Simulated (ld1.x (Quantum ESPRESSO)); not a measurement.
## Logarithmic derivatives: astatine (At), PAW

ld1.x (Quantum ESPRESSO) 7.5 input, shortened:

```
&input
   title='At', zed=85., rel=2, dft='PBE', iswitch=3,
   config='[Xe] 4f14 5d10 6s2 6p5', rel_dist='average'
 /
 &inputp
   pseudotype=3, lpaw=.true., tm=.true., lloc=-1, rcloc=1.65,
   nlcc=.true., new_core_ps=.true., rcore=0.85,
   which_augfun='GAUSS', rmatch_augfun=1.15
 /
6
6S  1  0   2.00   0.00  1.20  1.65  0.0
6S  1  0   0.00  -0.95  1.20  1.65  0.0
6P  2  1   5.00   0.00  1.70  2.35  0.0
6P  2  1   0.00   1.25  1.70  2.35  0.0
5D  3  2  10.00   0.00  1.60  2.05  0.0
5D  3  2   0.00   2.20  1.60  2.05  0.0
 &test
   configts(1)='5d10 6s2 6p5'
 /
```

Open shells are filled in proportion to 2j + 1 (rel_dist='average').

The phase is arctan(r·u′/u) with u = r·R(r), unwrapped; energies in Ry, scanned from -5 to 5 Ry. A pole is an energy at which the radial function vanishes at the test radius. The pseudo phase is shifted by a multiple of π to meet the all-electron one at the reference energy, and phase errors are pseudo minus all-electron; the curves can meet again beyond the range given. Levels narrower than the energy grid can be missing from the lists of poles.

```csv
channel,radius (bohr),reference energy (Ry),"poles, all-electron","poles, pseudo",unbroken range about the reference energy with phases within 0.05 rad,phase error 1 Ry above the reference energy (rad)
s,2.56,-1.41,-0.45,-0.45,the whole range,-0.000
p1/2,2.56,-0.65,0.86,"0.86, 3.76",below 3.3,-0.000
p3/2,2.56,-0.43,1.65,"1.65, 2.36",below 2.3,-0.000
d3/2,2.56,-3.06,"-3.00, 4.19","-3.00, 4.13",the whole range,-0.001
d5/2,2.56,-2.78,"-2.70, 4.41","-2.70, 4.33",the whole range,-0.001
```

The ghost test of this file was not conclusive.

Phases in the p1/2 channel:

```
E (Ry)  all-electron  pseudo
 -5.00         1.371   1.371
 -4.74         1.364   1.363
 -4.48         1.356   1.355
 -4.22         1.346   1.346
 -3.96         1.335   1.335
 -3.70         1.323   1.322
 -3.44         1.308   1.308
 -3.18         1.290   1.290
 -2.92         1.268   1.268
 -2.66         1.241   1.240
 -2.40         1.205   1.204
 -2.14         1.155   1.155
 -1.88         1.083   1.083
 -1.62         0.968   0.967
 -1.36         0.760   0.759
 -1.10         0.339   0.339
 -0.84        -0.364  -0.365
 -0.58        -0.924  -0.924
 -0.32        -1.205  -1.205
 -0.06        -1.354  -1.354
  0.20        -1.444  -1.444
  0.46        -1.505  -1.505
  0.72        -1.550  -1.551
  0.98        -1.587  -1.587
  1.24        -1.617  -1.617
  1.50        -1.645  -1.645
  1.76        -1.671  -1.671
  2.02        -1.696  -1.696
  2.28        -1.722  -1.723
  2.54        -1.750  -1.752
  2.80        -1.781  -1.788
  3.06        -1.818  -1.835
  3.32        -1.863  -1.915
  3.58        -1.921  -2.314
  3.84        -2.002  -4.859
  4.10        -2.119  -5.035
  4.36        -2.306  -5.165
  4.62        -2.621  -5.337
  4.88        -3.111  -5.610
```

Cost: the calculation behind this needed 2.5 s of wall time on one thread (processor not recorded).
